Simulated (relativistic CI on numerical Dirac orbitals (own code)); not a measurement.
# Level scheme of Sg⁵⁵⁺

Calculated at this level of theory: Dirac-Coulomb-Breit CI, separate exchange-only KLI orbitals for each configuration, QED by a radiative potential, unscaled Slater integrals (own radial code, finite nucleus).

CI space (outside the closed core [Ar] 3d10): 4s²4p⁶4d¹⁰4f⁵, 4s²4p⁶4d⁹4f⁶, 4s²4p⁶4d¹⁰4f⁴5s, 4s²4p⁵4d¹⁰4f⁶, 4s²4p⁶4d¹⁰4f⁴5p, 4s²4p⁶4d¹⁰4f³5s², 4s4p⁶4d¹⁰4f⁶, 4s²4p⁶4d¹⁰4f³5s5p, 4s²4p⁶4d¹⁰4f⁴5d, 4s²4p⁶4d¹⁰4f³5s5d, 4s²4p⁶4d¹⁰4f³5p², 4p⁶4d¹⁰4f⁷, 4s²4p⁵4d¹⁰4f⁴5s². Levels of other configurations are missing.

The lowest level is 4s²4p⁶4d¹⁰4f⁵ ⁴G°5/2, with 34 % of that term; Hund's rules for 4s²4p⁶4d¹⁰4f⁵ give ⁶H° with J = 5/2, of which the calculation keeps J, while another term leads.

| No. | Configuration | Term | J | E (cm⁻¹) | % | Next component (%) | Lifetime (s) | jj configuration (%) |
| --- | --- | --- | --- | --- | --- | --- | --- | --- |
| 1 | 4s²4p⁶4d¹⁰4f⁵ | ⁴G° | 5/2 | 0 | 34 | 22 ²F° |  | 4f5/2^5 (97) |
| 2 | 4s²4p⁶4d¹⁰4f⁵ | ⁴G° | 7/2 | 213401 | 39 | 38 ⁶H° | 2.75e-06 | 4f5/2^4 4f7/2 (97) |
| 3 | 4s²4p⁶4d¹⁰4f⁵ | ⁶H° | 5/2 | 227198 | 31 | 15 ⁴D° | 3.20e-06 | 4f5/2^4 4f7/2 (96) |
| 4 | 4s²4p⁶4d¹⁰4f⁵ | ⁴F° | 3/2 | 235598 | 38 | 29 ⁶F° | 5.25e-06 | 4f5/2^4 4f7/2 (98) |
| 5 | 4s²4p⁶4d¹⁰4f⁵ | ⁴D° | 1/2 | 255019 | 36 | 33 ⁶F° | 2.80e-03 | 4f5/2^4 4f7/2 (95) |
| 6 | 4s²4p⁶4d¹⁰4f⁵ | ²L° | 15/2 | 259884 | 30 | 23 ²K° |  | 4f5/2^4 4f7/2 (98) |
| 7 | 4s²4p⁶4d¹⁰4f⁵ | ²H° | 9/2 | 271088 | 23 | 19 ⁶H° | 2.49e-04 | 4f5/2^4 4f7/2 (93) |
| 8 | 4s²4p⁶4d¹⁰4f⁵ | ²I° | 11/2 | 284426 | 20 | 20 ⁴I° | 2.76e-02 | 4f5/2^4 4f7/2 (95) |
| 9 | 4s²4p⁶4d¹⁰4f⁵ | ²K° | 13/2 | 290514 | 23 | 21 ⁴L° | 4.04e-03 | 4f5/2^4 4f7/2 (94) |
| 10 | 4s²4p⁶4d¹⁰4f⁵ | ²G° | 7/2 | 309118 | 20 | 15 ⁶F° | 4.37e-05 | 4f5/2^4 4f7/2 (88) |
| 11 | 4s²4p⁶4d¹⁰4f⁵ | ²H° | 9/2 | 334837 | 17 | 17 ²G° | 1.81e-04 | 4f5/2^4 4f7/2 (89) |
| 12 | 4s²4p⁶4d¹⁰4f⁵ | ²D° | 5/2 | 354798 | 19 | 17 ²F° | 2.17e-05 | 4f5/2^4 4f7/2 (92) |
| 13 | 4s²4p⁶4d¹⁰4f⁵ | ²H° | 11/2 | 366886 | 24 | 21 ⁴G° | 3.17e-04 | 4f5/2^4 4f7/2 (89) |
| 14 | 4s²4p⁶4d¹⁰4f⁵ | ⁴P° | 3/2 | 378056 | 26 | 21 ²P° | 1.21e-04 | 4f5/2^4 4f7/2 (96) |
| 15 | 4s²4p⁶4d¹⁰4f⁵ | ⁶H° | 9/2 | 460885 | 39 | 19 ⁴G° | 1.48e-06 | 4f5/2^3 4f7/2^2 (93) |
| 16 | 4s²4p⁶4d¹⁰4f⁵ | ⁶F° | 5/2 | 472225 | 34 | 25 ²F° | 1.36e-06 | 4f5/2^3 4f7/2^2 (96) |
| 17 | 4s²4p⁶4d¹⁰4f⁵ | ⁴M° | 15/2 | 479522 | 35 | 32 ⁴I° | 3.10e-06 | 4f5/2^3 4f7/2^2 (98) |
| 18 | 4s²4p⁶4d¹⁰4f⁵ | ⁴D° | 7/2 | 481112 | 27 | 20 ²F° | 1.91e-05 | 4f5/2^4 4f7/2 (84) |
| 19 | 4s²4p⁶4d¹⁰4f⁵ | ⁶F° | 7/2 | 485220 | 22 | 19 ²G° | 1.88e-06 | 4f5/2^3 4f7/2^2 (87) |
| 20 | 4s²4p⁶4d¹⁰4f⁵ | ⁴F° | 3/2 | 485383 | 46 | 32 ⁶F° | 2.08e-06 | 4f5/2^3 4f7/2^2 (97) |
| 21 | 4s²4p⁶4d¹⁰4f⁵ | ⁶H° | 11/2 | 485995 | 40 | 24 ⁴K° | 2.92e-06 | 4f5/2^3 4f7/2^2 (91) |
| 22 | 4s²4p⁶4d¹⁰4f⁵ | ²P° | 1/2 | 489475 | 49 | 45 ⁶F° | 2.01e-06 | 4f5/2^3 4f7/2^2 (95) |
| 23 | 4s²4p⁶4d¹⁰4f⁵ | ⁴L° | 13/2 | 493348 | 31 | 28 ⁶H° | 3.43e-06 | 4f5/2^3 4f7/2^2 (93) |
| 24 | 4s²4p⁶4d¹⁰4f⁵ | ⁴M° | 17/2 | 496659 | 52 | 20 ²L° | 4.30e-06 | 4f5/2^3 4f7/2^2 (99) |
| 25 | 4s²4p⁶4d¹⁰4f⁵ | ⁴F° | 5/2 | 513221 | 18 | 17 ⁴P° | 2.22e-06 | 4f5/2^3 4f7/2^2 (90) |
| 26 | 4s²4p⁶4d¹⁰4f⁵ | ⁴G° | 7/2 | 518812 | 37 | 16 ⁴H° | 3.95e-06 | 4f5/2^3 4f7/2^2 (94) |
| 27 | 4s²4p⁶4d¹⁰4f⁵ | ⁶F° | 9/2 | 523353 | 26 | 24 ⁴I° | 3.75e-06 | 4f5/2^3 4f7/2^2 (89) |
| 28 | 4s²4p⁶4d¹⁰4f⁵ | ⁴L° | 15/2 | 528746 | 47 | 22 ⁴K° | 6.55e-06 | 4f5/2^3 4f7/2^2 (97) |
| 29 | 4s²4p⁶4d¹⁰4f⁵ | ²N° | 21/2 | 530106 | 46 | 34 ²O° |  | 4f5/2^3 4f7/2^2 (99) |
| 30 | 4s²4p⁶4d¹⁰4f⁵ | ²N° | 19/2 | 530181 | 38 | 27 ⁴M° | 2.01e-03 | 4f5/2^3 4f7/2^2 (97) |

Energies count from the lowest computed level; ° marks odd parity; lifetimes are radiative, by E1, M1, E2, M2 decay to levels of this space only; some are left blank where a channel outside the calculation adds to the decay or the decay crosses a small, uncertain gap. Filled j subshells are mostly left out of the jj labels.

The mean weight of the leading LS term, summed over parents, in these 30 levels is 32 %, and that of the leading jj configuration (from the same eigenvectors) 94 %, so jj coupling describes them better and the LS labels are nominal.

At this charge energies of transitions that change n are usually good to better than 1 %, and those within a shell (Δn = 0) to a few per cent.

LS names give the leading component of a level, which can be under half, so a name can repeat, a term be missing and a line seem to break the LS rules.

Timing: the run behind this took 7.6 s of wall time on one thread (processor not recorded).
